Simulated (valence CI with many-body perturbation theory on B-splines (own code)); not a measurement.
The numbers below are computed, except where a source is named.
## Energy levels of Ra81+

Level of theory: relativistic CI+MBPT: five valence electrons over a frozen Dirac-Fock core [He], radial functions for each j: 11 s, 11 p, 10 d, 8 f, 5 g, 2 h, with the one-electron correlation potential Σ1 (screened to all orders), the two-electron term Σ2, the three-electron term Σ3, Breit, model QED; selected single and double excitations, second order for the rest, scaled by the run's own slope (own B-spline code, finite nucleus).

No measured spectrum was set against this ion. As an estimate, large intervals hold to a few tenths of a per cent, small ones and those within an open d or f shell to about a per cent. Among the levels kept, up to 8500 cm⁻¹ of a level comes from second order outside the variational space, and about a tenth of that is noise between levels of different J, which matters for small intervals.

Levels 136 to 180 of 210, with energies above the lowest level, (2s^2 2p1/2^2 2p3/2) J=3/2. "Leading %" is the weight of the configuration and term that name the level; weights of strongly mixed levels are sums over their largest components and can fall short. In the jj column 3d3/2^4 stands for four electrons in 3d with j = 3/2.

```
No.  Configuration  Term    J  E (× 10³ cm⁻¹)  Leading %                      Leading jj      g
136      2s 2p3 3p    4P  1/2          163480         64   2s 2p1/2 2p3/2^2 3p3/2 (99 %)  1.800
137     2s2 2p2 3d    4F  9/2          163530         52       2s^2 2p3/2^2 3d5/2 (79 %)  1.236
138     2s2 2p2 3d    2F  7/2          163560         43       2s^2 2p3/2^2 3d5/2 (86 %)  1.238
139     2s2 2p2 3d    2P  1/2          163720         62       2s^2 2p3/2^2 3d5/2 (98 %)  1.116
140      2s 2p3 3p    4P  3/2          163750         32   2s 2p1/2 2p3/2^2 3p3/2 (97 %)  1.309
141      2s 2p3 3p    4F  9/2          163770         79   2s 2p1/2 2p3/2^2 3p3/2 (79 %)  1.274
142      2s 2p3 3p    4D  7/2          163780         58   2s 2p1/2 2p3/2^2 3p3/2 (90 %)  1.270
143      2s 2p3 3p    4P  3/2          163970         27   2s 2p1/2 2p3/2^2 3p3/2 (66 %)  1.359
144     2s2 2p2 3d    2D  5/2          163970         56       2s^2 2p3/2^2 3d5/2 (96 %)  1.199
145     2s2 2p2 3d    2P  3/2          164000         28       2s^2 2p3/2^2 3d5/2 (62 %)  1.256
146      2s 2p3 3p    2D  5/2          164170         56   2s 2p1/2 2p3/2^2 3p3/2 (98 %)  1.204
147     2s2 2p2 5p   2P°  3/2          164290         36      2s^2 2p1/2^2 5p3/2 (100 %)  1.326
148     2s2 2p2 3d    2D  5/2          164370         64       2s^2 2p3/2^2 3d5/2 (96 %)  1.181
149      2s 2p3 3d   6D°  3/2          164440         42  2s 2p1/2 2p3/2^2 3d3/2 (100 %)  1.343
150      2s 2p3 3d   6D°  1/2          164450         49  2s 2p1/2 2p3/2^2 3d3/2 (100 %)  2.248
151     2s2 2p2 5d    2D  3/2          164450         44      2s^2 2p1/2^2 5d3/2 (100 %)  0.791
152      2s 2p3 3d   6D°  5/2          164470         34   2s 2p1/2 2p3/2^2 3d3/2 (99 %)  1.225
153      2s 2p3 3d   4G°  7/2          164540         35  2s 2p1/2 2p3/2^2 3d3/2 (100 %)  1.180
154      2s 2p3 3p    4P  3/2          164580         31  2s 2p1/2 2p3/2^2 3p3/2 (100 %)  1.370
155      2s 2p3 3p    2P  1/2          164720         74   2s 2p1/2 2p3/2^2 3p3/2 (99 %)  0.679
156      2s 2p3 3p    4P  5/2          164730         52  2s 2p1/2 2p3/2^2 3p3/2 (100 %)  1.317
157      2s 2p3 3p    2F  7/2          164760         79  2s 2p1/2 2p3/2^2 3p3/2 (100 %)  1.146
158      2s 2p3 3p    4P  3/2          164810         37  2s 2p1/2 2p3/2^2 3p3/2 (100 %)  1.341
159      2s 2p3 3d   2G°  9/2          164810         48  2s 2p1/2 2p3/2^2 3d3/2 (100 %)  1.114
160      2s 2p3 3p    2D  5/2          164850         48   2s 2p1/2 2p3/2^2 3p3/2 (98 %)  1.214
161     2s2 2p2 5d    2D  5/2          164880         37      2s^2 2p1/2^2 5d5/2 (100 %)  1.193
162      2s 2p3 3d   4F°  7/2          164920         39   2s 2p1/2 2p3/2^2 3d3/2 (99 %)  1.209
163      2s 2p3 3p    2D  3/2          164930         35  2s 2p1/2 2p3/2^2 3p3/2 (100 %)  1.273
164      2s 2p3 3p    2P  1/2          164950         46  2s 2p1/2 2p3/2^2 3p3/2 (100 %)  1.341
165     2s2 2p2 5f   2F°  5/2          164960         42      2s^2 2p1/2^2 5f5/2 (100 %)  0.849
166      2s 2p3 3p    2D  5/2          164960         48   2s 2p1/2 2p3/2^2 3p3/2 (98 %)  1.234
167      2s 2p3 3d   4D°  5/2          164970         41   2s 2p1/2 2p3/2^2 3d3/2 (99 %)  1.317
168      2s 2p3 3d   4P°  3/2          165030         44  2s 2p1/2 2p3/2^2 3d3/2 (100 %)  1.595
169     2s2 2p2 5f   2F°  7/2          165150         38      2s^2 2p1/2^2 5f7/2 (100 %)  1.136
170     2s2 2p2 5g    2G  7/2          165160         42      2s^2 2p1/2^2 5g7/2 (100 %)  0.881
171      2s 2p3 3p    2D  3/2          165230         48   2s 2p1/2 2p3/2^2 3p3/2 (99 %)  1.015
172      2s 2p3 3p    2P  1/2          165230         60  2s 2p1/2 2p3/2^2 3p3/2 (100 %)  1.346
173     2s2 2p2 5g    2G  9/2          165270         38      2s^2 2p1/2^2 5g9/2 (100 %)  1.104
174      2s 2p3 3d   4F°  3/2          165550         64   2s 2p1/2 2p3/2^2 3d3/2 (99 %)  0.604
175      2s 2p3 3d   4D°  1/2          165760         75   2s 2p1/2 2p3/2^2 3d3/2 (96 %)  0.415
176      2s 2p3 3d   2F°  5/2          165760         29   2s 2p1/2 2p3/2^2 3d3/2 (99 %)  0.916
177      2s 2p3 3d   2G°  7/2          165780         72   2s 2p1/2 2p3/2^2 3d3/2 (99 %)  0.924
178      2s 2p3 3d   4D°  3/2          165780         37  2s 2p1/2 2p3/2^2 3d3/2 (100 %)  0.859
179      2s 2p3 3d   2F°  5/2          165890         32   2s 2p1/2 2p3/2^2 3d3/2 (98 %)  0.989
180      2s 2p3 3d   2P°  1/2          165980         44   2s 2p1/2 2p3/2^2 3d3/2 (96 %)  0.935
```

Where two levels of one J and parity lie close, their mixing, g and order are uncertain.

The run behind this took 2.6 min on one thread of Intel Xeon Platinum 8488C (Sapphire Rapids). The host was shared, so the time is rough.
